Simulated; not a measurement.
Results of a calculation; reference values are marked as such.
Task: Level of theory: scalar-relativistic Kohn-Sham, exchange-only LDA, spin-polarised, spherical densities, finite nucleus; open shells are filled with parallel spins first (spin-orbit coupling, left out, can overturn this in heavy ions); Fermi nuclear charge, rms radius of each element as measured or else 0.836 A^(1/3) + 0.57 fm (a radial shooting solver on a logarithmic mesh with Libxc functionals). Response by self-consistent Sternheimer equations with the Hartree and adiabatic exchange-only LDA kernel, the relativistic mass of each level held fixed and spin-orbit coupling left out. For heavy and open-shell atoms this level of theory can miss by tens of per cent. Rank C, Ac3+, Bi3+, Pm3+, Xe2+, Rf, Nb+, Ni2+, Ga, Cl (NIST ground configurations) by static dipole polarisability, largest first.

Result: Rf 127.5, Ga 77.20, Nb+ 32.08, Cl 17.05, C 14.87, Xe2+ 13.03, Ac3+ 10.21, Bi3+ 9.536, Pm3+ 6.800, Ni2+ 3.713 bohr^3.

Time and hardware: 10 timed runs behind this took 0.2 to 3.9 s of wall time each (median 1.1 s), on one thread (processor not recorded).
